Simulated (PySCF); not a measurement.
Several orderings of computed values.

All species are isolated and taken at one optimised geometry, non-relativistic unless stated; the electronic structure was computed with PySCF and density fitting.

The conformers computed, where there is a choice (atom-mapped SMILES and torsion angles):
- `[CH2:1]=[CH:2][SiH2:3][SiH2:4][PH2+:5]`: C1–C2–Si3–Si4 -107°, C2–Si3–Si4–P5 -60°, H–P5–Si4–Si3 180°, H–P5–Si4–Si3 86°
- `[CH3:1][C:2]([CH2:3][SiH2:4][F:5])[SiH2:6][F:7]`: C1–C2–C3–Si4 89°, C2–C3–Si4–F5 -57°, C1–C2–Si6–F7 -178°
- `[CH2:1]=[CH:2][C:3]1=[N:4][CH2:5][C:6]([SiH2:7])=[CH:8]1`: C1–C2–C3–N4 180°
- `[CH2:1]=[CH:2][C:3]1=[N:4][CH2:5][C:6]([SiH3:7])=[C:8]1`: C1–C2–C3–N4 180°
- `[NH2:1][c:2]1[cH:3][cH:4][c:5]([SiH2:6])[cH:7][cH:8]1`: H–N1–C2–C3 161°, H–N1–C2–C3 23°

Task: Rank by smallest rotational constant, lowest first (GFN2-xTB).
A. `[SiH2]([SiH2][PH2+])C=C` [radical]
B. `C[C](C[SiH2]F)[SiH2]F` [radical]
C. `C1C[SiH2]P[SiH2]1`
D. `C=CC1=NCC([SiH2])=C1` [radical]

Result: D (0.795 GHz), B (0.854 GHz), A (1.055 GHz), C (1.456 GHz).

Task: By how much do the two ends of that ranking differ?

Result: By 0.661 GHz, between `C1C[SiH2]P[SiH2]1` and `C=CC1=NCC([SiH2])=C1` [doublet state].

Task: Rank by isotropic g value, lowest first (unrestricted B3LYP/pcH-1, mean-field spin–orbit at GFN2-xTB geometries).
A. `NC1=CC=C([SiH2])C=C1` [radical]
B. `C=C[SiH2][SiH2][PH2+]` [radical]
C. `C=CC1=NCC([SiH3])=[C]1` [radical]
D. `C[C](C[SiH2]F)[SiH2]F` [radical]

Result: C (2.00207), D (2.00261), A (2.00347), B (2.00946).

Task: By how much do the two ends of that ranking differ?

Result: By 0.00739, between `C=C[SiH2][SiH2][PH2+]` [charge +1 and doublet state] and `C=CC1=NCC([SiH3])=[C]1` [doublet state].

Run times: 6 timed runs behind this (inputs of 14 to 16 atoms) took 19 s to 1.8 min of wall time each (median 75 s), on one thread of various AMD EPYC, Arm Neoverse and Intel Xeon processors (where recorded). Some hosts were shared with other jobs, which can slow a run.
